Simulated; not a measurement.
Values are calculated unless marked as measured or tabulated.
Dispersion coefficients C6 (hartree bohr^6) between ground-configuration atoms and ions, from the Casimir-Polder integral (3/pi) of alpha_A(iw) alpha_B(iw). Code: a radial shooting solver on a logarithmic mesh with Libxc functionals. Model: non-relativistic Kohn-Sham, exchange-only LDA, spin-polarised, spherical densities, point nucleus. Response by self-consistent Sternheimer equations with the Hartree and adiabatic exchange-only LDA kernel. For heavy and open-shell atoms this level of theory can miss by tens of per cent.

C6       Hg    Tl+   Pb2+   Bi3+   At5+   Rn6+   Fr7+   Ra8+
Hg    616.6
Tl+   382.4  245.2
Pb2+  274.7  179.5  133.0
Bi3+  211.3  140.0  104.5  82.70
At5+  139.7  94.30  71.27  56.86  39.59
Rn6+  117.7  79.96  60.70  48.59  33.99  29.24
Fr7+  100.7  68.81  52.44  42.10  29.57  25.48  22.24
Ra8+  87.24  59.94  45.83  36.89  26.01  22.44  19.61  17.31

Static polarisabilities (bohr^3): Hg ([Hg]) 60.26, Tl+ ([Hg]) 30.46, Pb2+ ([Hg]) 19.66, Bi3+ ([Hg]) 14.08, At5+ ([Hg]) 8.472, Rn6+ ([Hg]) 6.893, Fr7+ ([Hg]) 5.729, Ra8+ ([Hg]) 4.842. The combination rule 2 Ca Cb / ((alpha_b/alpha_a) Ca + (alpha_a/alpha_b) Cb) gives 25.90 for At5+-Ra8+, against 26.01 from the integral.

Timing: 8 timed runs behind this needed 1.8 to 2.1 s of wall time each (median 1.9 s), on one thread (processor not recorded).
